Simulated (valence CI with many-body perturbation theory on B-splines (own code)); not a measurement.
# Cm⁶⁴⁺: what the settings do

Computed by valence CI with perturbative core correlation (CI+MBPT): four valence electrons over a frozen Dirac-Fock core [Ar] 3d10, a basis of 6 s, 6 p, 5 d, 3 f, 1 g functions for each j, with the one-electron correlation potential Σ1, the two-electron term Σ2, the three-electron term Σ3, Breit, model QED; selected CI, second order for the rest, scaled by the run's own slope (own B-spline code, finite nucleus).

No measured spectrum was set against this ion. As an estimate, large intervals hold to a few tenths of a per cent, small ones and those within an open d or f shell to about a per cent.

The reference run has the lowest level (4s^2 4p1/2^2) J=0 and an ionisation energy of 4793.27 eV. Its largest variational space holds 10000 state functions.

Levels are named by their leading jj configuration (3d3/2^4 stands for four electrons in 3d with j = 3/2), which in mixed levels can hold well under half, so a name can repeat and another be missing.

Changed runs:
A. size limit of the variational space 10000 → 1500; second order for the rest on → off
B. selection threshold (hartree) 2e-08 → 1e-06
C. correlating orbitals by l 3 3 3 2 1 → 4 4 0 0 0; highest l with Σ1, explicit Σ2 and valence Breit (higher l get mean screening factors) 3 → 1
D. logarithmic knot step 0.27 → 1.1 (bad on purpose)

Excitation energies of the reference run in cm⁻¹, and shifts in cm⁻¹:

| Level | Reference | A | B | C | D |
| --- | --- | --- | --- | --- | --- |
| (4s^2 4p1/2 4p3/2) J=1 | 3125040 | +356 | -0.6 | -131 | +6566 |
| (4s^2 4p1/2 4p3/2) J=2 | 3173800 | +897 | -1.0 | +411 | +6536 |
| (4s 4p1/2^2 4p3/2) J=2 | 4411030 | +763 | -0.8 | +29 | -3269 |
| (4s 4p1/2^2 4p3/2) J=1 | 4578180 | +600 | -0.7 | +679 | -3171 |
| (4s^2 4p1/2 4d3/2) J=2 | 5003250 | +870 | -1.0 | -3925 | -221 |
| (4s^2 4p1/2 4d3/2) J=1 | 5230410 | +696 | -1.2 | -5198 | -383 |
| (4s^2 4p1/2 4d5/2) J=2 | 5756830 | +1018 | -1.8 | -7620 | -95 |
| (4s^2 4p1/2 4d5/2) J=3 | 5769970 | +640 | -1.0 | -5268 | -54 |
| (4s 4p1/2^2 4d3/2) J=1 | 6303800 | +300 | -0.8 | -4988 | -10045 |
| (4s^2 4p3/2^2) J=2 | 6336300 | +682 | -0.7 | -43 |  |
| (4s 4p1/2^2 4d3/2) J=2 | 6352740 | +951 | -1.6 | -3360 |  |
| (4s^2 4p3/2^2) J=0 | 6444680 | +13 | +0.2 | +1149 | +13012 |
| Ionisation energy (eV) | 4793.27 | -0.0003 | 0 | -0.16 | +0.10 |

A blank means that the level has no clear partner in that run.

Time and hardware: 5 timed runs behind this took 8.9 to 19 s of wall time each (median 15 s), on one thread of Intel Xeon 6975P-C (Granite Rapids). The hosts were shared with other jobs, which can slow a run.
